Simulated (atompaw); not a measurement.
How hard is this nickel PAW (atompaw) potential?

nickel (Ni), PAW, made with atompaw 4.2.0.5 (LDA (PW92), scalar-relativistic). Core [Ne] 3s2, reference 3p6 3d8 4s1 4p1. Waves: 4s (bound): rc 2.35 bohr; 4s channel at 1.4 Ry: rc 2.35 bohr; 3p (bound): rc 1.00 bohr; 4p (bound): rc 1.25 bohr; 3d (bound): rc 1.70 bohr; 3d channel at -0.5 Ry: rc 1.70 bohr. Local part: ultrasoft scheme with l = 3 at 1 Ry, radius 2.00 bohr. Core correction: smooth core density matched at 2.05 bohr. Augmentation charge: sinc compensation charge, radius 2.00 bohr; PAW radius 2.35 bohr; waves and projectors: custom polynom vanderbiltortho.

The pseudo-atom Hamiltonian at the reference potential is diagonalised in spherical Bessel functions j_l(qr) that vanish at 20 bohr, with q² up to the cutoff. All-electron valence levels (Ry): 4s -0.5221, 3p -5.3821, 4p -0.1660, 3d -0.8125.

Q: How do the lowest levels (Ry) of each channel move with the cutoff, and are there ghosts?

A:

```tsv
cutoff (Ry)	s #1	p #1	p #2	d #1	d #2	f #1	f #2	Σ f·Δε (mRy)
8	-0.5216	-0.6074	-0.0158	0.0338	0.1080	0.0966	0.2163	35570.1
15	-0.5221	-1.4084	-0.0669	-0.3907	0.0412	0.0966	0.2163	27316.0
25	-0.5221	-3.6340	-0.1467	-0.7872	0.0394	0.0966	0.2163	10710.8
40	-0.5221	-5.1074	-0.1653	-0.8108	0.0393	0.0966	0.2163	1662.8
60	-0.5221	-5.3701	-0.1659	-0.8124	0.0393	0.0966	0.2163	73.4
90	-0.5221	-5.3802	-0.1660	-0.8125	0.0393	0.0966	0.2163	12.0
120	-0.5221	-5.3817	-0.1660	-0.8125	0.0393	0.0966	0.2163	2.7
180	-0.5221	-5.3820	-0.1660	-0.8125	0.0393	0.0966	0.2163	0.4
400	-0.5221	-5.3821	-0.1660	-0.8125	0.0393	0.0966	0.2163	0.0
```

Result: no extra level below or beside the all-electron valence levels (s, p, d, f tested); 10 mRy is reached at 100 Ry and 1 mRy at 140 Ry.

The atompaw run behind this took 8.4 s of wall time on one thread (processor not recorded).
